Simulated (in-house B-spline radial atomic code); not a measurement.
Inner levels of flerovium as electrons are removed. A shift is the extra binding of the orbital against the neutral atom ([Rn] 5f14 6d10 7s2 7p2). Computed with an all-electron radial atomic-structure program (B-spline basis): non-relativistic Hartree-Fock, average of the configuration, point nuclei.

For ions that NIST doesn't list, the configuration is carried over from the isoelectronic series.

This level leaves out relativity, spin-orbit splitting included, which matters for heavy ions.

| ion | configuration | shift of 2s (eV) | shift of 3d (eV) | shift of 4p (eV) | radius of 2s (bohr) | radius of 3d (bohr) | radius of 4p (bohr) | Σ<r²> (bohr²) | change of density at nucleus (bohr⁻³) |
| --- | --- | --- | --- | --- | --- | --- | --- | --- | --- |
| Fl59+ | [Kr] 4d10 4f9 | 2821.29 | 2761.58 | 2502.99 | 0.054966 | 0.10849 | 0.26177 | 2.1701 | -1459.58 |
| Fl60+ | [Kr] 4d10 4f8 | 2940.81 | 2878.17 | 2594.04 | 0.054967 | 0.10841 | 0.26073 | 2.094 | -1348.82 |
| Fl61+ | [Kr] 4d10 4f7 | 3061.73 | 2996.01 | 2685.8 | 0.054968 | 0.10832 | 0.25969 | 2.0197 | -1235.91 |
| Fl62+ | [Kr] 4d10 4f6 | 3184.05 | 3115.09 | 2778.29 | 0.054968 | 0.10823 | 0.25866 | 1.9472 | -1120.87 |
| Fl63+ | [Kr] 4d10 4f5 | 3307.78 | 3235.41 | 2871.48 | 0.054969 | 0.10814 | 0.25763 | 1.8763 | -1003.68 |
| Fl64+ | [Kr] 4d10 4f4 | 3432.91 | 3356.97 | 2965.39 | 0.054969 | 0.10805 | 0.25661 | 1.807 | -884.36 |
| Fl65+ | [Kr] 4d10 4f3 | 3559.44 | 3479.75 | 3060.01 | 0.054969 | 0.10796 | 0.25559 | 1.7392 | -762.89 |
| Fl66+ | [Kr] 4d10 4f2 | 3687.37 | 3603.75 | 3155.33 | 0.05497 | 0.10786 | 0.25457 | 1.673 | -639.31 |
| Fl67+ | [Kr] 4d10 4f1 | 3816.69 | 3728.97 | 3251.35 | 0.05497 | 0.10776 | 0.25356 | 1.6083 | -513.56 |
| Fl68+ | [Kr] 4d10 | 3947.4 | 3855.4 | 3348.08 | 0.05497 | 0.10766 | 0.25255 | 1.5449 | -385.68 |
| Fl69+ | [Kr] 4d9 | 4077.02 | 3974.41 | 3438.18 | 0.054963 | 0.10766 | 0.25174 | 1.4701 | -237.62 |
| Fl70+ | [Kr] 4d8 | 4207.68 | 4094.28 | 3528.8 | 0.054955 | 0.10756 | 0.25094 | 1.3965 | -87.75 |
| Fl71+ | [Kr] 4d7 | 4339.37 | 4215 | 3619.94 | 0.054947 | 0.10745 | 0.25014 | 1.3239 | 63.96 |
| Fl72+ | [Kr] 4d6 | 4472.08 | 4336.56 | 3711.59 | 0.054939 | 0.10735 | 0.24935 | 1.2525 | 217.52 |
| Fl73+ | [Kr] 4d5 | 4605.83 | 4458.96 | 3803.75 | 0.054931 | 0.10724 | 0.24856 | 1.1821 | 372.91 |
| Fl74+ | [Kr] 4d4 | 4740.6 | 4582.2 | 3896.43 | 0.054923 | 0.10714 | 0.24777 | 1.1128 | 530.12 |
| Fl75+ | [Kr] 4d3 | 4876.4 | 4706.29 | 3989.62 | 0.054914 | 0.10703 | 0.24699 | 1.0445 | 689.17 |
| Fl76+ | [Kr] 4d2 | 5013.22 | 4831.21 | 4083.32 | 0.054906 | 0.10692 | 0.24622 | 0.97728 | 850.05 |
| Fl77+ | [Kr] 4d1 | 5151.06 | 4956.98 | 4177.54 | 0.054897 | 0.10681 | 0.24544 | 0.91104 | 1012.78 |
| Fl78+ | [Ar] 3d10 4s2 4p6 | 5289.92 | 5083.58 | 4272.28 | 0.054888 | 0.10669 | 0.24468 | 0.84578 | 1177.34 |
| Fl79+ | [Ar] 3d10 4s2 4p5 | 5422.13 | 5204.79 | 4366.66 | 0.054878 | 0.1066 | 0.24385 | 0.77501 | 1348.26 |
| Fl80+ | [Ar] 3d10 4s2 4p4 | 5555.13 | 5326.64 | 4461.46 | 0.054868 | 0.1065 | 0.24313 | 0.70505 | 1520.84 |
| Fl81+ | [Ar] 3d10 4s2 4p3 | 5688.91 | 5449.13 | 4556.68 | 0.054857 | 0.1064 | 0.24241 | 0.6359 | 1695.06 |

Timing: 24 timed runs behind this took 0.04 to 0.17 s of wall time each (median 0.05 s), on one thread (processor not recorded).
